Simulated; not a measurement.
Values are calculated unless marked as measured or tabulated.
Re3+, 72 electrons, occupied as [Xe] 4f14 5d4. Code: a radial shooting solver on a logarithmic mesh with Libxc functionals. Model: Dirac Kohn-Sham, BLYP, spin-unpolarised, spherical densities, finite nucleus; open shells are shared between the two j in proportion to 2j + 1; Fermi nuclear charge, rms radius 5.3698 fm.

Radial electron density D(r) = 4 pi r^2 rho(r):

```
   r/bohr * D(r) (the largest magnitude, 137, reaches the edge; | marks zero)
 0.003029 |               *
 0.003526 |                  *
 0.004105 |                     *
 0.004779 |                         *
 0.005564 |                             *
 0.006477 |                                 *
  0.00754 |                                    *
 0.008778 |                                       *
  0.01022 |                                         *
   0.0118 |                                          *
  0.01374 |                                         *
  0.01599 |                                        *
  0.01862 |                                       *
  0.02168 |                                     *
  0.02524 |                                     *
  0.02938 |                                       *
   0.0342 |                                          *
  0.03982 |                                               *
  0.04635 |                                                    *
  0.05396 |                                                      *
  0.06282 |                                                     *
  0.07313 |                                                 *
  0.08446 |                                            *
  0.09832 |                                          *
   0.1145 |                                           *
   0.1333 |                                               *
   0.1551 |                                                  *
   0.1806 |                                              *
   0.2102 |                                      *
   0.2448 |                             *
   0.2849 |                         *
   0.3317 |                           *
   0.3862 |                              *
   0.4496 |                             *
   0.5233 |                        *
   0.6044 |                  *
   0.7036 |            *
   0.8191 |        *
   0.9536 |      *
     1.11 |     *
    1.292 |    *
    1.505 |  *
    1.752 | *
    2.039 |*
    2.374 |*
    2.763 *
    3.217 *
    3.715 *
    4.325 *
    5.035 *
    5.862 *
```

D(r) has 4 maxima, at r = 0.0123, 0.0557, 0.154, 0.408 bohr, and minima at 0.0241, 0.0999, 0.290 bohr, inside which lie 2.03, 11.11, 29.96 electrons.

The run behind this took 0.19 s of wall time on one thread (processor not recorded).
